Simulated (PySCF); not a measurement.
Peak assignment

Molfile (atoms numbered from 1):
```
C4H8O2Si2
     RDKit          3D

 16 16  0  0  0  0  0  0  0  0999 V2000
    3.0713    0.3245   -0.3825 Si  0  0  0  0  0  4  0  0  0  0  0  0
    1.8873   -0.5546    0.2822 O   0  0  0  0  0  0  0  0  0  0  0  0
    0.6236   -1.3344    0.9211 Si  0  0  0  0  0  4  0  0  0  0  0  0
   -0.9115   -0.3388    0.5238 C   0  0  0  0  0  0  0  0  0  0  0  0
   -1.1187    0.8488   -0.1284 C   0  0  0  0  0  0  0  0  0  0  0  0
   -2.5104    1.0877   -0.1160 C   0  0  0  0  0  0  0  0  0  0  0  0
   -3.0578    0.0298    0.5437 C   0  0  0  0  0  0  0  0  0  0  0  0
   -2.1079   -0.8315    0.9316 O   0  0  0  0  0  0  0  0  0  0  0  0
    2.6180    1.7145   -0.4231 H   0  0  0  0  0  0  0  0  0  0  0  0
    4.2387    0.1604    0.4808 H   0  0  0  0  0  0  0  0  0  0  0  0
    3.2885   -0.2152   -1.7232 H   0  0  0  0  0  0  0  0  0  0  0  0
    0.5783   -2.6548    0.2905 H   0  0  0  0  0  0  0  0  0  0  0  0
    0.8546   -1.4054    2.3650 H   0  0  0  0  0  0  0  0  0  0  0  0
   -0.3597    1.4680   -0.5615 H   0  0  0  0  0  0  0  0  0  0  0  0
   -3.0293    1.9241   -0.5385 H   0  0  0  0  0  0  0  0  0  0  0  0
   -4.0727   -0.2140    0.7905 H   0  0  0  0  0  0  0  0  0  0  0  0
  1  2  1  0
  2  3  1  0
  3  4  1  0
  4  5  2  0
  5  6  1  0
  6  7  2  0
  7  8  1  0
  8  4  1  0
  1  9  1  0
  1 10  1  0
  1 11  1  0
  3 12  1  0
  3 13  1  0
  5 14  1  0
  6 15  1  0
  7 16  1  0
M  END
```

No relativistic terms, rapidly exchanging positions averaged, in vacuum, single conformer. Coordinates at the GFN2-xTB level; GIAO PBE0/pcSseg-1 shieldings; PySCF.

Shifts are taken against calculated references (same method and geometry level): TMS for 13C (σ = 186.93 ppm) and 1H (σ = 31.72 ppm).

(1) Assign these signals to the numbered atoms. 13C{1H} NMR (computed): δ 157.2, 153.7, 128.7, 116.4.

(2) Assign these signals to the numbered atoms. 1H NMR (300 MHz, computed): δ 7.86 (m, 1H), 7.26 (m, 1H), 6.78 (m, 1H), 5.58 (s, 2H), 5.33 (s, 3H).

Results:

(1) 
| δ (ppm) | atoms | environment | reason |
| --- | --- | --- | --- |
| 157.2 | C4 | substituted aromatic carbon next to the ring oxygen | – |
| 153.7 | C7 | aromatic CH next to the ring oxygen | – |
| 128.7 | C5 | aromatic CH | the aromatic region |
| 116.4 | C6 | aromatic CH | – |

(2) 
7.86 → H16, hydrogen on an aromatic CH next to the ring oxygen: ring-current deshielding
7.26 → H14, hydrogen on an aromatic CH: the ring current deshields protons in the ring plane
6.78 → H15, hydrogen on an aromatic CH
5.58 → H12/H13, hydrogen on a silicon bonded to C, O
5.33 → H9/H10/H11, hydrogen on a silicon bonded to O

Shifts are as computed. Against solution values, carbons near 30 ppm lie about +3 ppm off and those near 130 ppm about +5 ppm. Of 1211 compounds with measured shifts, 218 miss one by over three times the rms of a fit or turn the order of signals round; such compounds aren't used in these exercises. Multiplicities follow the n + 1 count of equivalent neighbours, as no J values were calculated; m marks all less simple cases, F and P coupling included.

Cost: the PBE0/pcSseg-1 NMR shielding run behind this (16 atoms in its input) took 80 s of wall time on one thread of Intel Xeon at 2.5 GHz, with a peak memory of 0.9 GiB. The host was shared with other jobs, which can slow a run.
